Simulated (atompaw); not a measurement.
**What the settings do to the PAW (atompaw) potential of O**

Base potential:

oxygen, PAW, made with atompaw 4.2.0.5 (LDA (PW92), non-relativistic). Core [He], reference 2s1 2p5. Waves: 2s (bound): rc 0.80 bohr; 2s channel at -0.4 Ry: rc 2.15 bohr; 2p (bound): rc 2.15 bohr; 2p channel at 0.75 Ry: rc 2.15 bohr; 3d channel at -0.05 Ry: rc 1.75 bohr; 3d channel at 1.5 Ry: rc 2.15 bohr. Local part: bessel scheme, radius 1.45 bohr. Core correction: smooth core density matched at 1.10 bohr. Augmentation charge: besselshape compensation charge, radius 1.95 bohr; PAW radius 2.15 bohr; waves and projectors: custom polynom2 7 10 vanderbiltortho.

All-electron outer shells of the reference configuration (LDA (PW92), non-relativistic, ld1.x):

```csv
shell,level (eV),outermost node (bohr),outermost maximum (bohr)
2s,-24.16,0.28,0.88
2p,-9.60,–,0.82
```

Cutoffs, loose and tight: the cutoffs (Ry, on a coarse ladder) from which the occupation-weighted sum of valence levels, in a spherical-Bessel basis at the reference potential, stays within 10 and 1 mRy of its value at 400 Ry. They see the waves, projectors and local potential, not the compensation charge or the core. A dash means not determined.

Cutoffs are not given where the Bessel-basis levels miss the radial ones by over 6 mRy, ghosts where they miss by over 20 mRy; a channel whose overlap is not positive is not tested.

| change | outcome | cutoff, loose | cutoff, tight | bound ghosts |
| --- | --- | --- | --- | --- |
| base | generated | – | – | none |
| all radii scaled by about 0.75 (s 0.60, p 1.62, d 1.32 bohr); local potential bessel scheme, radius 1.10 bohr; augmentation besselshape compensation charge, radius 1.46 bohr; PAW radius 1.62 bohr; waves and projectors: custom polynom2 7 10 vanderbiltortho; core correction smooth core density matched at 0.82 bohr | failed: atompaw: The overlap operator has at least one negative eigenvalue! | – | – | – |
| all radii scaled by about 0.85 (s 0.68, p 1.82, d 1.48 bohr); local potential bessel scheme, radius 1.22 bohr; augmentation besselshape compensation charge, radius 1.66 bohr; PAW radius 1.82 bohr; waves and projectors: custom polynom2 7 10 vanderbiltortho; core correction smooth core density matched at 0.94 bohr | generated | – | – | not determined |
| all radii scaled by about 0.93 (s 0.74, p 2.00, d 1.62 bohr); local potential bessel scheme, radius 1.34 bohr; augmentation besselshape compensation charge, radius 1.82 bohr; PAW radius 2.00 bohr; waves and projectors: custom polynom2 7 10 vanderbiltortho; core correction smooth core density matched at 1.02 bohr | generated | – | – | not determined |
| all radii scaled by about 1.30 (s 1.04, p 2.78, d 2.28 bohr); local potential bessel scheme, radius 1.88 bohr; augmentation besselshape compensation charge, radius 2.54 bohr; PAW radius 2.78 bohr; waves and projectors: custom polynom2 7 10 vanderbiltortho; core correction smooth core density matched at 1.42 bohr | generated | 18 Ry | 35 Ry | none |

**Question.** What comes out with this change to the base: all radii scaled by about 1.12 (s 0.90, p 2.42, d 1.96 bohr); local potential bessel scheme, radius 1.62 bohr; augmentation besselshape compensation charge, radius 2.18 bohr; PAW radius 2.42 bohr; waves and projectors: custom polynom2 7 10 vanderbiltortho; core correction smooth core density matched at 1.24 bohr?

**Answer.** outcome: generated; cutoff, loose: 18 Ry; cutoff, tight: 60 Ry; bound ghosts: none.

**Question.** What comes out with this change to the base: all radii scaled by about 1.18 (s 0.94, p 2.54, d 2.08 bohr); local potential bessel scheme, radius 1.72 bohr; augmentation besselshape compensation charge, radius 2.30 bohr; PAW radius 2.54 bohr; waves and projectors: custom polynom2 7 10 vanderbiltortho; core correction smooth core density matched at 1.30 bohr?

**Answer.** outcome: generated; cutoff, loose: 21 Ry; cutoff, tight: 45 Ry; bound ghosts: none.

Reading the sweep of the scale of all radii (base = 1) (base included, trends over the rows without a ghost): The generation fails at 0.75.

Time and hardware: 7 timed runs behind this (1 unconverged or failed) lasted 0.15 to 0.36 s of wall time each (median 0.35 s), on one thread (processor not recorded).
